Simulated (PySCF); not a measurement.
C4H5FNOS (doublet state).
Structure used (GFN2-xTB), in Å, numbered top down from 1:
```xyz
13
C4H5FNOS angstrom
N     -2.5580   -0.9359    0.1126
C     -1.7017   -0.5127   -0.5175
C     -0.5734    0.0630   -1.2205
C      0.2450    0.9050   -0.2936
S     -0.3427    2.5096    0.0668
O      1.0354    0.3715    0.7075
C      0.9923   -0.9723    0.9817
F      1.5798   -1.7001   -0.0252
H     -0.9502    0.6988   -2.0265
H      0.0312   -0.7425   -1.6507
H      0.6753    2.8146    0.8691
H     -0.0291   -1.3651    1.0942
H      1.5918   -1.1334    1.8844
```

The hyperfine couplings belong to this conformer and change with its torsions.

As a line formula: `N#CC[C](S)OCF` [radical].

Theory: PySCF, UKS B3LYP, pcH-1 on C F H N O S, non-relativistic, mean-field spin-orbit, GIAO. One conformer (not necessarily the lowest) at the GFN2-xTB geometry, without solvent, vibrations or thermal averaging. A GFN2-xTB geometry isn't a minimum of the functional, and hyperfine couplings can be far from their values at a DFT geometry. Stability of the SCF solution: not tested.

(1) Give the principal g shifts and their parts.

(2) Average each term over the three axes. Which is largest in size?

(3) At 9.347 GHz, how far is the centre of the isotropic spectrum from where a free electron (g = 2.002319) resonates?

(4) What effective moment and Curie constant follow for a powder?

(5) In a frozen sample, at which fields do the three g values resonate at 9.5, 34, 94 and 263 GHz (hyperfine left aside), and which band first spreads them over more than twice a line width of 1.0 mT?

Results:

(1) 
```
                    Δg (ppm)     1     2     3
relativistic mass correction  -206  -206  -206
            gauge correction    11    25    24
   orbital Zeeman/spin–orbit  -518  1735  3995
                       total  -713  1554  3813
```

So g = 2.00161, 2.00387, 2.00613 and g_iso = 2.00387; the tensor is rhombic: the two nearest values differ by 50 % of g3 − g1. Axes: g2 points within 9° of the C4–S5 bond and g3 points within 7° of the S5–H11 bond.

(2) The orbital-Zeeman/spin–orbit term 1737, the mass correction -206 and the gauge correction 20 ppm, for a total of 1551 ppm. The orbital-Zeeman/spin–orbit term is the largest in size. The mass correction is the same along every axis, so the anisotropy comes from the other two: their spans along these axes are 15 (gauge) and 4513 ppm (orbital Zeeman/spin–orbit).

(3) B = hν/(g μB) with μB/h = 13.99624 MHz/mT gives 333.52 mT for the free electron and 333.27 mT at g_iso, 0.26 mT lower.

(4) With the mean of g² = 4.0155 and S(S+1) = 0.75: μ_eff = √(⟨g²⟩S(S+1)) = 1.735 μB and χT = 0.12505·⟨g²⟩·S(S+1) = 0.377 cm³ K/mol (cgs; spin-Hamiltonian part alone).

(5) 
```
band    GHz  B(g3) mT  B(g2) mT  B(g1) mT  spread mT
   X    9.5    338.34    338.72    339.10       0.77
   Q   34.0   1210.90   1212.26   1213.64       2.74
   W   94.0   3347.78   3351.55   3355.35       7.57
   J  263.0   9366.66   9377.22   9387.84      21.18
```

The spread grows in proportion to the frequency. Q band is the first where it exceeds 2.0 mT.

The largest Mulliken spin populations are on C4 (+0.77) and S5 (+0.13). No atom but C4 exceeds +0.15. The angles at C4 add up to 353.8°, so it is slightly pyramidal.

The HOMO–LUMO gaps are 5.12 eV among the α and 5.79 eV among the β orbitals.

Time and hardware: the PySCF run behind this (13 atoms in its input) took 81 s of wall time on one thread of Arm Neoverse V1, with a peak memory of 0.97 GiB. The host was shared with other jobs.
